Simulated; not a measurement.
The same molecule with X = O, S, Se. PBE0-D4/def2-TZVP geometries, multiplicity 1. Each molecule was computed in one conformer, which needn't be the lowest.

Scalar relativity is left out up to krypton.

```csv
X,molecule,mean X–C bond length / Å,mean X–Si bond length / Å,HOMO energy (PBE/def2-TZVPP) / eV,HOMO energy (ωB97M-V/def2-TZVPP) / eV,size of the dipole moment (ωB97M-V/def2-TZVPP) / D
S,`CCS[SiH2]C`,1.826,2.131,-5.56,-8.95,0.85
Se,`CC[Se][SiH2]C`,1.969,2.273,-5.30,-8.58,0.93
```

Question: Give the row for X = O, `CCO[SiH2]C`. (Best estimate.)

Answer: Computed: 
| X | molecule | mean X–C bond length / Å | mean X–Si bond length / Å | HOMO energy (PBE/def2-TZVPP) / eV | HOMO energy (ωB97M-V/def2-TZVPP) / eV | size of the dipole moment (ωB97M-V/def2-TZVPP) / D |
| --- | --- | --- | --- | --- | --- | --- |
| O | `CCO[SiH2]C` | 1.413 | 1.645 | -6.40 | -10.24 | 0.41 |

From O to Se the mean X–C bond length rises at each step, by 0.556 Å in all; the mean X–Si bond length rises at each step, by 0.628 Å in all; the HOMO energy (PBE/def2-TZVPP) rises at each step, by 1.10 eV in all; the HOMO energy (ωB97M-V/def2-TZVPP) rises at each step, by 1.66 eV in all. Bonds lengthen as the atom grows down the group. Dipoles are sizes alone, and their direction can turn along the series.

Spin–orbit coupling is left out; it splits and shifts lone-pair levels of the heavy atoms by tenths of an eV.

Wall-clock times of runs on species here (15 atoms): PBE0-D4/def2-TZVPP single point (3 runs), 2.1 to 8.5 s each; wB97M-V/def2-TZVPP single point (3 runs), 6 to 14 s each; PBE0-D4/def2-TZVP relaxation (3 runs), 26 to 60 s each. They ran on one NVIDIA H100 GPU, with 2 threads of AMD EPYC 7R13. The hosts and some GPUs were shared, and the program was a development build.
